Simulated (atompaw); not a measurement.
Scattering properties, PAW (atompaw) potential for Sm

atompaw 4.2.0.5 input, output lines left out:

```
Sm 62
GGA-PBESOL scalarrelativistic loggrid 2001 logderivrange -5 5 251
6 6 5 4 0 0
6 1 0
5 2 0
4 3 6
0 0 0
c
c
c
c
v
v
c
c
c
v
v
c
c
v
v
3
2.75 2.25 2.55 2.65
n
n
y
0.85
n
y
2.2
n
custom rrkj vanderbiltortho besselshape
4 0 troulliermartins
2.40
1.95
2.75
2.75
2.65
2.75
1.85
1.85
```

The phase is arctan(r·u′/u) with u = r·R(r), unwrapped; energies in Ry, scanned from -5 to 5 Ry. A pole is an energy at which the radial function vanishes at the test radius. The pseudo phase is shifted by a multiple of π to meet the all-electron one at the reference energy, and phase errors are pseudo minus all-electron; the curves can meet again beyond the range given. Levels narrower than the energy grid can be missing from the lists of poles.

```json
{"channel": "s", "radius (bohr)": "2.75", "reference energy (Ry)": "-0.26", "poles, all-electron": "-3.07, 3.57", "poles, pseudo": "-3.07, 3.45", "unbroken range about the reference energy with phases within 0.05 rad": "below 4.9", "phase error 1 Ry above the reference energy (rad)": "-0.002"}
{"channel": "p", "radius (bohr)": "2.75", "reference energy (Ry)": "-0.09", "poles, all-electron": "-1.41", "poles, pseudo": "-1.41", "unbroken range about the reference energy with phases within 0.05 rad": "below 1.3", "phase error 1 Ry above the reference energy (rad)": "+0.010"}
{"channel": "d", "radius (bohr)": "2.75", "reference energy (Ry)": "-0.12", "poles, all-electron": "0.99", "poles, pseudo": "0.99", "unbroken range about the reference energy with phases within 0.05 rad": "below 3.2", "phase error 1 Ry above the reference energy (rad)": "-0.000"}
{"channel": "f", "radius (bohr)": "2.75", "reference energy (Ry)": "-0.18", "poles, all-electron": "-0.12, 4.01", "poles, pseudo": "-0.12, 4.06", "unbroken range about the reference energy with phases within 0.05 rad": "the whole range", "phase error 1 Ry above the reference energy (rad)": "+0.002"}
```

Phases in the f channel:

```tsv
E (Ry)	all-electron	pseudo
-5.00	1.418	1.418
-4.52	1.411	1.411
-4.04	1.403	1.404
-3.56	1.394	1.395
-3.08	1.383	1.384
-2.60	1.370	1.370
-2.12	1.353	1.354
-1.64	1.331	1.331
-1.16	1.298	1.299
-0.68	1.235	1.236
-0.20	-0.826	-0.825
0.28	-1.880	-1.879
0.76	-2.025	-2.023
1.24	-2.296	-2.293
1.72	-3.075	-3.072
2.20	-4.069	-4.069
2.68	-4.431	-4.430
3.16	-4.581	-4.579
3.64	-4.665	-4.661
4.12	-4.725	-4.719
4.60	-4.777	-4.766
```

The atompaw run behind this needed 20 s of wall time on one thread (processor not recorded).
